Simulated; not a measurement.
Reactions of CH₄Cl₂MoO₃, SMILES `C[O][Mo](=[O])([OH])([Cl])[Cl]`.

Computed with an electronic-structure code on PBE0-D4/def2-TZVP structures; ΔE is electronic, products minus reactants. CBS: MP2 limit from def2 TZ/QZ plus the TZ coupled-cluster correction, frozen cores. This one scheme is used for every species. Triplets are unrestricted, without spin–orbit coupling. def2 core potentials past Kr. For Ga, Mo outer-core shells are correlated without core-valence functions, which leaves a few kJ/mol of doubt a bond. Scalar relativity is left out up to krypton. Each species was taken in one conformer, which may not be the lowest.

Problem. Order these by ΔE at CCSD(T)/CBS, lowest first. (An estimate is asked.)
A. `C[O][Mo](=[O])([OH])([Cl])[Cl]` + `C[O][Ga]([OH])[SH]` → `C[O][Ga]([SH])[O]C` + `[O]=[Mo]([OH])([OH])([Cl])[Cl]`
B. `C[O][Mo](=[O])([OH])([Cl])[Cl]` → `[CH2]` (triplet) + `[O]=[Mo]([OH])([OH])([Cl])[Cl]`
C. `C[O][Mo](=[O])([OH])([Cl])[Cl]` + HCl → `C[O][Mo](=[O])([Cl])([Cl])[Cl]` + H₂O

Solution. C (-0.18 eV), A (+0.36 eV), B (+4.22 eV).

Largest T1 diagnostic: 0.025, for `C[O][Mo](=[O])([Cl])([Cl])[Cl]`.

Wall times of runs on species here: PBE0-D4/def2-TZVP relaxation (8 runs), 0.65 to 92 s each. They ran on 2 threads of AMD EPYC 7R13 (where recorded), plus one NVIDIA H100 GPU for 5 of the runs. Some shared hosts and GPUs; development build.
